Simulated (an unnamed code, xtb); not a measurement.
**C5H6O3S: 10 structures ranked**

10 gas-phase structures of C5H6O3S, from a drawn sample of its isomers (lower ones may exist). Each was relaxed with GFN2-xTB; where two conformers were screened, the lower at r2SCAN-D4/def2-SVP is listed:

A. `O=S(=O)(O)C1=CCC=C1`, a singlet
B. `C#CC[C@@H]1CO[S@@](=O)O1`, a singlet
C. `O=COC1=CCC[S@@]1=O`, a singlet
D. `C=C1/C(=C/C)OS1(=O)=O`, a singlet
E. `O=C(O)[C@@H]1C=C[S@](=O)C1`, a singlet
F. `O=CC1=CCS(=O)(=O)C1`, a singlet
G. `O=COC1=C[S@](=O)CC1`, a singlet
H. `O=S(=O)(O)C1=CC=CC1`, a singlet
I. `OCc1csocco1`, a singlet
J. `C[S@](=O)C1=CCC(=O)O1`, a singlet

Task: Estimate their order in r2SCAN-D4/def2-SVP energy at these geometries, lowest first.

Result: Calculated order at r2SCAN-D4/def2-SVP: E (0.0), J (8.7), G (12.0), C (17.3), F (23.5), H (26.7), A (29.1), I (30.5), D (50.4), B (53.2) kcal/mol.

Energies above the lowest of each column, in kcal/mol; the last columns are at PBE-D3(BJ)/def2-SVP geometries and were run for some of them only (a dash: not run or not comparable):

| structure | GFN2-xTB | HF/STO-3G | r2SCAN-D4/def2-SVP | PBE-D3(BJ)/def2-SVP | CCSD(T)/def2-SVP + ΔMP2/def2-TZVPP |
| --- | --- | --- | --- | --- | --- |
| E | 0.3 | 66.0 | 0.0 | 0.0 | 0.0 |
| J | 0.0 | 57.4 | 8.7 | 8.1 | 11.2 |
| G | 3.2 | 63.5 | 12.0 | 10.6 | 13.0 |
| C | 2.6 | 67.8 | 17.3 | 13.8 | – |
| F | 15.7 | 204.5 | 23.5 | – | – |
| H | 2.6 | 237.0 | 26.7 | – | – |
| A | 3.4 | 237.0 | 29.1 | – | – |
| I | 19.1 | 0.0 | 30.5 | – | – |
| D | 14.2 | 238.5 | 50.4 | – | – |
| B | 2.3 | 108.0 | 53.2 | – | – |

CCSD(T)/def2-SVP + ΔMP2/def2-TZVPP puts E lowest of those it was run on; GFN2-xTB picks J, HF/STO-3G picks I. Flexible structures stand in one conformer each, not always the lowest. Frequencies (GFN2-xTB) were run for E, G, J alone. ΔMP2 is the change of the MP2 energy from the smaller to the larger basis.

Over these structures GFN2-xTB departs from r2SCAN-D4/def2-SVP by 12.4 kcal/mol on average once a common shift is removed. The r2SCAN-D4/def2-SVP energy: about 2 s on a shared host (unnamed code).

Hardware for the timed runs behind this: 4 threads of Arm Neoverse V2. The machines were shared, and the unnamed code was a development build.
